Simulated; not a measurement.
Consider the formal exchange of groups at a C–C bond: `CC(=O)[SeH]` + `C/N=C\[SiH3]` → `C/N=C(\C)[SiH3]` + `O=C[SeH]`.

Gas-phase electronic energies from the program, PBE0-D4/def2-TZVP geometries. CCSD(T)/CBS is the MP2 limit (def2-TZVPP, def2-QZVPP) plus CCSD(T) − MP2 in def2-TZVPP, frozen cores. Double bonds are as drawn, so ΔE can hold a change between cis and trans. DFT in def2-TZVPP. B3LYP here is the variant with VWN-RPA as its local correlation; programs differ in this. For Se outer-core shells are correlated without core-valence functions, which leaves a few kJ/mol of doubt a bond. Scalar relativity is left out up to krypton. Each species was taken in one conformer, which may not be the lowest.

| level | ΔE (kJ/mol) | difference from CCSD(T)/CBS |
| --- | --- | --- |
| PBE-D4 | 15.4 | -0.3 |
| r2SCAN-D4 | 16.8 | 1.1 |
| PBE0-D4 | 16.2 | 0.5 |
| B3LYP-D4 | 15.1 | -0.6 |
| ωB97X-V | 15.5 | -0.2 |
| ωB97M-V | 15.8 | 0.1 |
| B2PLYP | 15.3 | -0.4 |
| PBE | 16.1 | 0.4 |
| r2SCAN | 17.3 | 1.6 |
| PBE0 | 16.9 | 1.2 |
| B3LYP | 16.0 | 0.3 |
| HF/def2-TZVPP | 19.1 | 3.4 |
| MP2/def2-TZVPP | 13.9 | -1.8 |
| SCS-MP2/def2-TZVPP | 14.2 | -1.5 |
| CCSD/def2-TZVPP | 15.6 | -0.1 |
| CCSD(T)/def2-TZVPP | 15.3 | -0.4 |
| HF/def2-QZVPP | 19.0 | 3.3 |
| MP2/def2-QZVPP | 14.0 | -1.7 |
| SCS-MP2/def2-QZVPP | 14.4 | -1.3 |
| HF/CBS(def2) | 19.0 | 3.3 |
| MP2/CBS(def2) | 14.2 | -1.5 |
| CCSD/CBS(def2) | 16.0 | 0.3 |
| CCSD(T)/CBS | 15.7 | 0 |

Largest T1 diagnostic among the species: 0.015.

In def2-TZVPP, CCSD(T) changes the Hartree–Fock value by −3.8 kJ/mol (the triples alone add −0.3 kJ/mol) and MP2 changes it by −5.3 kJ/mol.

CCSD(T)/CBS has its own doubt, a few kJ/mol and more with outer-core shells, so smaller differences from it don't rank the levels.

Wall times of runs on species here (5 to 14 atoms): PBE-D4/def2-TZVPP single point (4 runs), 2.5 to 3.6 s each; B3LYP-D4/def2-TZVPP single point (4 runs), 3.4 to 6.5 s each; wB97X-V/def2-TZVPP single point (4 runs), 8.5 to 12 s each; wB97M-V/def2-TZVPP single point (4 runs), 12 to 17 s each; MP2/def2-QZVPP single point (4 runs), 16 to 43 s each; CCSD(T)/def2-TZVPP single point (4 runs), 36 s to 8.3 min each. They ran on 2 to 4 threads of Arm Neoverse N1 or Arm Neoverse V1. The hosts were shared with other jobs. The program was a development build.
